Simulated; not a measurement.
The numbers below are computed, except where a source is named.
Species: Es. Configuration: [Rn] 5f11 7s1.5 6f0.5 (fractional occupations, a model configuration). Level of theory: Dirac Kohn-Sham, PBE, spin-unpolarised, spherical densities, point nucleus; open shells fill j = l - 1/2 first (a radial shooting solver on a logarithmic mesh with Libxc functionals).

Normalised radial functions P(r) = r R(r) (large component), r in bohr:

r           6s1/2    6p1/2    6f5/2
0.001918   0.1200   0.0300   0.0000
0.002794   0.1371   0.0424   0.0000
0.004102   0.1460   0.0608   0.0000
0.005975   0.1364   0.0866   0.0000
0.008702   0.0959   0.1209   0.0000
0.01278    0.0125   0.1608   0.0000
0.01861   -0.1027   0.1891   0.0000
0.02732   -0.2025   0.1722   0.0000
0.03979   -0.1829   0.0668   0.0000
0.05795    0.0236  -0.1245   0.0001
0.08508    0.2773  -0.2616   0.0003
0.1239     0.1800  -0.0990   0.0006
0.1819    -0.2959   0.2892   0.0009
0.2649    -0.3046   0.2565   0.0007
0.3859     0.3995  -0.3388  -0.0001
0.5665     0.4327  -0.4298  -0.0012
0.8251    -0.5831   0.4070  -0.0016
1.211     -1.0664   0.9864  -0.0012
1.764     -0.6225   0.7303  -0.0002
2.57      -0.1629   0.2684   0.0012
3.773     -0.0165   0.0456   0.0040
5.495     -0.0005   0.0031   0.0103
8.067     0.0000   0.0000   0.0246
11.75     0.0000   0.0000   0.0592
17.11     0.0000   0.0000   0.1526
25.12     0.0000   0.0000   0.2429
36.59      0.0000   0.0000   0.1323
53.72      0.0000   0.0000   0.0150
78.24      0.0000   0.0000   0.0004

6s1/2: eigenvalue -60.398 eV, 5 radial nodes at r = 0.0134, 0.0561, 0.145, 0.316, 0.676 bohr, <r> = 1.28 bohr, 90 % of the charge inside 1.82 bohr. 6p1/2: eigenvalue -37.821 eV, 4 radial nodes at r = 0.0459, 0.137, 0.316, 0.703 bohr, <r> = 1.43 bohr, 90 % of the charge inside 2.07 bohr. 6f5/2: eigenvalue -0.283 eV, 2 radial nodes at r = 0.373, 1.89 bohr, <r> = 26.7 bohr, 90 % of the charge inside 35.4 bohr.

Empty levels of this run are not shown, since the potential may be unsettled where no density lies.

The calculation behind this took 0.73 s (wall time) on one thread (processor not recorded).
